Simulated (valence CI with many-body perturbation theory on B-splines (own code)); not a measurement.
**Which ion has this spectrum?**

A relativistic CI+MBPT calculation for an atom or ion with 6 electrons gives these levels (× 10³ cm⁻¹):

| J | Parity | E | g |
| --- | --- | --- | --- |
| 0 | even | 0.00 |  |
| 1 | even | 81756 | 1.43 |
| 2 | even | 81834 | 1.07 |
| 2 | odd | 86194 | 1.41 |
| 1 | odd | 87494 | 1.09 |
| 2 | even | 164552 | 1.25 |
| 0 | even | 165498 |  |
| 2 | odd | 167800 | 1.50 |
| 3 | odd | 168099 | 1.23 |
| 0 | odd | 169335 |  |
| 2 | odd | 169601 | 0.99 |
| 1 | odd | 169625 | 1.27 |
| 1 | odd | 169663 | 1.21 |
| 2 | even | 174315 | 1.25 |

The energies are calculated, and their last digits are not significant.

Task: Which is it?
A. Bh101+
B. Ds104+
C. Rg105+
D. Cn106+

Result: B. Ds104+, ground level (2s^2 2p1/2^2) J=0.

The calculation behind this took 3.1 min of wall time on one thread of Arm Neoverse V1. The host was shared with other jobs.
